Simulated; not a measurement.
Results of a calculation; reference values are marked as such.
All-electron atom: Cd V in [Kr] 4d8.

Level of theory: scalar-relativistic Kohn-Sham, BLYP, spin-polarised, spherical densities, finite nucleus; open shells are filled with parallel spins first (spin-orbit coupling, left out, can overturn this in heavy ions); Fermi nuclear charge, rms radius 4.6087 fm (a radial shooting solver on a logarithmic mesh with Libxc functionals).

Energy parts (Ry):
total: -11181.60937
kinetic: 11635.76102
electron-nucleus: -26858.74492
Hartree: 4347.74322
exchange-correlation: -306.36869

Orbitals (lengths in bohr, moments of r in powers of bohr):
orbital  occ.  eigenvalue (Ry)      <r>  <1/r>
1s up       1        -1953.886  0.03040  50.64
1s down     1        -1953.886  0.03040  50.64
2s up       1        -293.5670   0.1317  11.52
2s down     1        -293.5324   0.1317  11.52
2p up       3        -263.8652   0.1149  11.11
2p down     3        -263.8388   0.1148  11.11
3s up       1        -57.98133   0.3584  4.062
3s down     1        -57.96403   0.3583  4.062
3p up       3        -48.24157   0.3571  3.870
3p down     3        -48.22184   0.3571  3.870
3d up       5        -32.99591   0.3346  3.643
3d down     5        -32.96527   0.3346  3.643
4s up       1        -11.76704   0.8709  1.587
4s down     1        -11.63803   0.8703  1.590
4p up       3         -8.86638   0.9429  1.441
4p down     3         -8.73524   0.9430  1.441
4d up       5         -4.64117    1.152  1.149
4d down     3         -4.51641    1.158  1.145

The highest occupied level is 4d down at -61.449 eV. Summed over all electrons, <r^2> = 22.96 bohr^2, which gives a Langevin (diamagnetic) susceptibility term of -18.2 x 10^-6 cm^3/mol. The electron density at the nucleus is 1.637e+05 e/bohr^3 (large components only). For comparison, the ionisation energy in NIST's Atomic Spectra Database is 68 eV (theoretical). In exact Kohn-Sham theory the highest level is minus the ionisation energy, but local and semilocal functionals leave it too shallow, through self-interaction and a potential that decays too fast; potentials with the right tail come closer. The density falls to 0.001 e/bohr^3 at r = 2.87 bohr.

Timing: the calculation behind this took 0.27 s (wall time) on one thread (processor not recorded).
